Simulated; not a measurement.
Computed with an electronic-structure code.

C3H6FSb (`C=[C](F)[SbH][CH3]`). The species carries charge 0 and has multiplicity 1. Sb takes the def2 core potential. Geometry: relaxed with PBE0-D4/def2-TZVP. It is one conformer, not always the lowest.

```xyz
11

C     2.293   -0.503    0.031
C     1.062   -0.191    0.400
F     0.873    0.802    1.293
Sb   -0.721   -1.141   -0.338
C    -1.811    0.704   -0.562
H     3.156    0.015    0.436
H     2.453   -1.294   -0.689
H    -1.316   -1.421    1.243
H    -1.489    1.198   -1.478
H    -1.625    1.351    0.294
H    -2.876    0.480   -0.631
```

Q: What is the dipole moment at B3LYP/def2-TZVPP? (Best estimate.)

A: The calculation gave: 1.26 D, with components (-0.29, -0.43, -1.15) D in this frame, pointing from negative to positive charge.

Q: And with PBE, r2SCAN, ωB97M-V? (Best estimate.)

A: The calculation gave: PBE 1.05 D, r2SCAN 1.09 D, ωB97M-V 1.23 D.

Q: Give the Mulliken charges with B3LYP, r2SCAN, PBE in def2-TZVPP. (Best estimate.)

A: The calculation gave: 
| atom | B3LYP | r2SCAN | PBE |
| --- | --- | --- | --- |
| C1 | -0.26 | -0.22 | -0.23 |
| C2 | 0.01 | 0.01 | 0.01 |
| F3 | -0.21 | -0.20 | -0.16 |
| Sb4 | 0.51 | 0.47 | 0.43 |
| C5 | -0.56 | -0.45 | -0.54 |
| H6 | 0.11 | 0.10 | 0.10 |
| H7 | 0.11 | 0.09 | 0.10 |
| H8 | -0.12 | -0.11 | -0.10 |
| H9 | 0.13 | 0.10 | 0.13 |
| H10 | 0.14 | 0.11 | 0.14 |
| H11 | 0.12 | 0.10 | 0.13 |

B3LYP here is the variant with VWN-RPA as its local correlation; programs differ in this.

Wall times of runs on this molecule (11 atoms): PBE0-D4/def2-TZVPP single point, 2.8 s; B97M-V/def2-TZVPP single point, 8.5 s; wB97M-V/def2-TZVPP single point, 11 s; PBE0-D4/def2-TZVP relaxation, 37 s; PBE0-D4/def2-TZVP vibrational analysis, 2.5 min. They ran on 4 threads (processor not recorded). The program was a development build.
